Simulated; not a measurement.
Reactions of C9H10O, SMILES `C=COCc1ccccc1`.

Program: an electronic-structure code. Geometries: PBE0-D4/def2-TZVP. ΔE: electronic, gas phase. CCSD(T)/CBS adds triple-zeta CCSD(T) − MP2 to the extrapolated MP2 energy (def2 sets, frozen cores). This one scheme is used for every species, atoms too. Functionals use def2-TZVPP. No spin–orbit coupling; open shells (•) take unrestricted orbitals. Spin–orbit coupling would lower the free atoms: a little for C, O. One conformer a species, not always the lowest.

| reaction | CCSD(T)/CBS(def2) (kJ/mol) |
| --- | --- |
| `C=COCc1ccccc1` + `CCl` → `C=COCCCl` + `c1ccccc1` | -11 |
| `C=COCc1ccccc1` → `c1ccc2c(c1)CCOC2` | ? |
| `C=COCc1ccccc1` + `BN` → `BNCOC=C` + `c1ccccc1` | 10 |
| `C=COCc1ccccc1` → 9 C• + 10 H• + O• | 9175 |
| `C=COCc1ccccc1` + HCl → `Clc1ccccc1` + `C=COC` | 20 |
| `C=COCc1ccccc1` → `c1ccc2c(c1)CCCO2` | ? |
| `C=COCc1ccccc1` + `CCSC` → `CCSCc1ccccc1` + `C=COC` | -12 |

**Question.** Fill in the missing values. (Estimate.)

**Answer.** Computed: `C=COCc1ccccc1` → `c1ccc2c(c1)CCOC2`: -89.4 kJ/mol; `C=COCc1ccccc1` → `c1ccc2c(c1)CCCO2`: -106.3 kJ/mol.

Largest T1 diagnostic: 0.013, for `BNCOC=C`.

Wall-clock times of runs on species here: PBE0-D4/def2-TZVP vibrational analysis (6 runs), 1.5 s to 2.3 min each. They ran on 2 to 4 threads of AMD EPYC 7R13 or Intel Xeon Platinum 8175M (where recorded), plus one NVIDIA H100 GPU for one of the runs. Some shared hosts and GPUs; development build.
